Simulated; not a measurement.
`CCC=S` + `C[SeH]` → `C[Se]CC=S` + CH₄  (substitution at a C–C bond)

Gas-phase electronic energies from the program, PBE0-D4/def2-TZVP geometries. CCSD(T)/CBS adds triple-zeta CCSD(T) − MP2 to the extrapolated MP2 energy (def2 sets, frozen cores). This one scheme is used for every species. DFT in def2-TZVPP. For Se outer-core shells are correlated without core-valence functions, which leaves a few kJ/mol of doubt a bond. Scalar relativity is left out up to krypton. Each species was taken in one conformer, which may not be the lowest.

```
        level  ΔE (kJ/mol)
       PBE-D4        -31.4
      ωB97X-V        -15.8
HF/def2-QZVPP          2.8
 HF/CBS(def2)          2.8
```

(1) What does CCSD(T)/CBS give? (Estimate.)

Largest T1 diagnostic among the species: 0.014.

## Answers

(1) Computed: -22.9 kJ/mol. The listed levels differ from it by -8.5, 7.1, 25.7, 25.7 kJ/mol.

In def2-TZVPP, CCSD(T) changes the Hartree–Fock value by −23.0 kJ/mol (the triples alone add −5.8 kJ/mol) and MP2 changes it by −32.7 kJ/mol. The D4 term adds −10.8 kJ/mol with B3LYP and −5.9 kJ/mol with PBE0; it sums over pairs of atoms, weighted by their polarisabilities, and B3LYP, whose exchange is more repulsive, gets the larger term.

B3LYP here is the variant with VWN-RPA as its local correlation; programs differ in this.

CCSD(T)/CBS has its own doubt, a few kJ/mol and more with outer-core shells, so smaller differences from it don't rank the levels.

Wall-clock times of runs on species here (5 to 11 atoms): PBE-D4/def2-TZVPP single point (4 runs), 0.3 to 3.5 s each; CCSD(T)/def2-TZVPP single point (4 runs), 0.55 s to 5.9 min each. They ran on 2 to 4 threads of AMD EPYC 7B13 or Arm Neoverse V1 (where recorded). Some hosts were shared, so the times are rough. The program was a development build.
